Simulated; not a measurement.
System: H2BSeO, net charge -1, singlet state. 
Structure (B3LYP-D3(BJ)/def2-TZVP minimum search):
```
B
O 1 1.3815
H 2 0.9705 1 114.61
Se 1 2.1763 2 109.54 3 0.00
H 4 1.5126 1 106.36 2 0.00
```
Charge -1, spin multiplicity 1.

Basis-set convergence of Hartree-Fock and CCSD(T) correlation energies (hartree) with the program. Frozen core in correlated methods unless marked; unrestricted references for open shells; no spin-orbit coupling. Frozen are the shells of the preceding noble gas and the d and f shells that filled before the atom's block. No relativistic terms.

```csv
basis,functions,E(HF),"E(corr, CCSD(T))",rough core time
aug-cc-pVDZ,100,-2500.54174,-0.47073,under 20 s
aug-cc-pVTZ,197,(withheld),(withheld),27 s
```

Q: What belongs in the gaps?

A: 
- aug-cc-pVTZ, E(HF): -2500.64018
- aug-cc-pVTZ, E(corr, CCSD(T)): -0.57046
